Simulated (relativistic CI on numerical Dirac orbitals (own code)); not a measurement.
**Energy levels of Fm22+**

These numbers are calculated, not measured: Dirac-Coulomb-Breit CI, orbitals from a KLI potential per configuration, a model potential for QED, unscaled Slater integrals (own radial code, finite nucleus).

Configurations in the expansion (outside the closed core [Kr] 4d10 4f14): 5s²5p⁶5d¹⁰, 5s²5p⁶5d⁹5f, 5s²5p⁶5d⁹6s, 5s²5p⁶5d⁹5g, 5s²5p⁵5d¹⁰5f, 5s²5p⁶5d⁹6p, 5s²5p⁶5d⁹6d, 5s²5p⁵5d¹⁰5g, 5s5p⁶5d¹⁰5f, 5s²5p⁵5d¹⁰6s, 5s²5p⁶5d⁹7s, 5s²5p⁶5d⁹6f, 5s²5p⁶5d⁹7p, 5s²5p⁵5d¹⁰6p, 5s5p⁶5d¹⁰5g, 5s²5p⁶5d⁹7d, 5s²5p⁶5d⁹6g, 5s²5p⁶5d⁹8s. Double excitations out of closed p, d and f shells are left out; levels of such configurations are missing from the list, as are those of other unlisted configurations, and high levels can miss mixing partners.

```csv
No.,Configuration,Term,J,E (cm⁻¹),%,Next component (%),Landé g
1,5s²5p⁶5d¹⁰,¹S,0,0,100,,
2,5s²5p⁶5d⁹6s,³D,3,1102832,100,,1.332
3,5s²5p⁶5d⁹6s,¹D,2,1111667,54,46 ³D,1.074
4,5s²5p⁶5d⁹5f,³P°,0,1138718,100,,
5,5s²5p⁶5d⁹5f,³P°,1,1152408,82,18 ³D°,1.314
6,5s²5p⁶5d⁹5f,³H°,5,1175085,58,38 ¹H°,1.024
7,5s²5p⁶5d⁹5f,³D°,2,1175599,50,36 ³P°,1.216
8,5s²5p⁶5d⁹5f,³F°,3,1191078,58,26 ³D°,1.102
9,5s²5p⁶5d⁹5f,³H°,6,1191930,100,,1.165
10,5s²5p⁶5d⁹5f,³G°,4,1195253,47,20 ¹G°,1.031
11,5s²5p⁶5d⁹5f,¹D°,2,1199972,51,27 ³F°,1.015
12,5s²5p⁶5d⁹5f,³F°,4,1217680,63,32 ¹G°,1.146
13,5s²5p⁶5d⁹5f,³G°,5,1227188,80,19 ¹H°,1.158
14,5s²5p⁶5d⁹5f,¹F°,3,1233923,43,41 ³D°,1.099
15,5s²5p⁶5d⁹6s,³D,1,1239144,100,,0.496
16,5s²5p⁶5d⁹6s,³D,2,1245644,54,46 ¹D,1.088
17,5s²5p⁶5d⁹5f,³D°,1,1254690,79,18 ³P°,0.692
18,5s²5p⁶5d⁹5f,³H°,4,1306120,78,17 ¹G°,0.844
19,5s²5p⁶5d⁹5f,¹D°,2,1313982,48,28 ³F°,1.013
20,5s²5p⁶5d⁹5f,³D°,2,1329700,47,31 ³F°,1.082
21,5s²5p⁶5d⁹5f,³G°,3,1341900,72,14 ³F°,0.832
22,5s²5p⁶5d⁹5f,¹H°,5,1342412,43,40 ³H°,1.045
23,5s²5p⁶5d⁹5f,¹F°,3,1358752,41,32 ³D°,1.126
24,5s²5p⁶5d⁹5f,³G°,4,1360791,47,31 ¹G°,1.071
25,5s²5p⁶5d⁹6p,³P°,2,1385444,53,32 ³D°,1.309
26,5s²5p⁶5d⁹6p,³F°,3,1392066,46,33 ¹F°,1.104
27,5s²5p⁶5d⁹6p,³D°,1,1517604,33,30 5s²5p⁶5d⁹5f ¹P°,0.895
28,5s²5p⁶5d⁹6p,³F°,2,1524047,77,17 ¹D°,0.757
29,5s²5p⁶5d⁹5f,¹P°,1,1577731,66,16 5s²5p⁶5d⁹6p ³D°,0.959
30,5s²5p⁶5d⁹6p,³F°,4,1676956,100,,1.249
```

Energies count from the lowest computed level; ° marks odd parity.

The mean weight of the leading LS term, summed over parents, in these 30 levels is 66 %, and that of the leading jj configuration (from the same eigenvectors) 90 %, so jj coupling describes them better and the LS labels are nominal.

At this charge energies of transitions that change n are usually good to better than 1 %, and those within a shell (Δn = 0) to a few per cent.

LS names give the leading component of a level, which can be under half, so a name can repeat, a term be missing and a line seem to break the LS rules.

Run time: the run behind this needed 3.2 s (wall time) on one thread of Arm Neoverse N1. The host was shared, so the time is rough.
